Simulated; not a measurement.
Sr+, configuration [Kr] 5s0.75 6s0.25 (fractional occupations, a model configuration). All-electron calculation, Dirac Kohn-Sham, PBEsol, spin-unpolarised, spherical densities, finite nucleus; Fermi nuclear charge, rms radius 4.224 fm. Program: a radial shooting solver on a logarithmic mesh with Libxc functionals.

X-ray form factor f0, the Fourier transform of the density (f0(0) = 37):

sin(theta)/lambda (1/angstrom),f0 (electrons)
0.05,36.106
0.1,34.383
0.15,32.274
0.2,30.041
0.25,27.874
0.3,25.869
0.4,22.505
0.5,19.875
0.6,17.666
0.8,13.855
1,10.810
1.25,8.246
1.5,6.778
2,5.323

The calculation behind this took 0.13 s of wall time on one thread (processor not recorded).
